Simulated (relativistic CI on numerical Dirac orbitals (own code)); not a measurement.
## Sensitivity of the levels of Fm XXI to α and to the nuclear radius

Computed by Dirac-Coulomb-Breit CI, separate exchange-only KLI orbitals for each configuration, derivatives by finite differences, unscaled Slater integrals, QED left out (own radial code, finite nucleus).

Configuration list (outside the closed core [Xe] 4f14): 5d10 6s2, 5d10 6s 5f, 5d10 6s 6p, 5d10 6s 6d, 5d9 6s2 5f, 5d10 5f2, 5d9 5f3. Double excitations out of closed p, d and f shells are left out; levels of such configurations are missing from the list, as are those of other unlisted configurations, and high levels can miss mixing partners.

With x = (α/α₀)² − 1 an excitation energy changes as ω = ω₀ + qx; K = 2q/ω₀ is the relative enhancement. Terms are leading LS components, so labels can repeat. The field-shift factor is F = δν/δ⟨r²⟩ for the transition from the lowest level.

Lowest level 5d10 6s2 1S_0.

| Level | ω₀ (cm⁻¹) | q (cm⁻¹) | K | F (GHz/fm²) |
| --- | --- | --- | --- | --- |
| 5d10 6s 5f 3F°_2 | 130169 | 622800 | 9.57 | -2600 |
| 5d10 6s 5f 3F°_3 | 134601 | 625700 | 9.3 | -2610 |
| 5d10 6s 5f 3F°_4 | 155852 | 643700 | 8.26 | -2590 |
| 5d10 6s 5f 1F°_3 | 166244 | 649700 | 7.82 | -2620 |
| 5d10 6s 6p 3P°_0 | 234046 | 68560 | 0.586 | -2170 |
| 5d10 6s 6p 3P°_1 | 255135 | 76610 | 0.601 | -2170 |
| 5d10 5f2 3H_4 | 273577 | 1.243e+06 | 9.08 | -5190 |
| 5d10 5f2 3F_2 | 285847 | 1.244e+06 | 8.71 | -5190 |
| 5d10 5f2 3H_5 | 297070 | 1.263e+06 | 8.51 | -5180 |
| 5d10 5f2 1G_4 | 304478 | 1.263e+06 | 8.29 | -5180 |
| 5d10 5f2 3F_3 | 304840 | 1.263e+06 | 8.29 | -5180 |
| 5d10 5f2 3H_6 | 314804 | 1.273e+06 | 8.09 | -5180 |
| 5d10 5f2 3P_0 | 320223 | 1.246e+06 | 7.78 | -5190 |
| 5d10 5f2 1D_2 | 324343 | 1.262e+06 | 7.78 | -5180 |
| 5d10 5f2 3F_4 | 330840 | 1.284e+06 | 7.76 | -5180 |
| 5d10 5f2 3P_1 | 333092 | 1.262e+06 | 7.58 | -5180 |
| 5d10 5f2 1I_6 | 338478 | 1.273e+06 | 7.52 | -5180 |
| 5d10 5f2 3P_2 | 352811 | 1.282e+06 | 7.27 | -5180 |
| 5d10 5f2 1S_0 | 396072 | 1.275e+06 | 6.44 | -5170 |
| 5d10 6s 6p 3P°_2 | 514190 | 497000 | 1.93 | -2550 |
| 5d10 6s 6p 1P°_1 | 555728 | 478300 | 1.72 | -2460 |
| 5d10 6s 6d 3D_1 | 942889 | 510900 | 1.08 | -2510 |
| 5d10 6s 6d 3D_2 | 950687 | 511600 | 1.08 | -2500 |

At this charge transitions that keep the count of f electrons are usually good to a few per cent. Terms inside the open d or f shell come out 10 to 20 % too wide with unscaled integrals. Levels that differ in their count of f electrons can be misplaced by several ten thousand cm⁻¹, since the correlation energy of f electrons is missing or only estimated; rates across such gaps can be off by orders of magnitude.
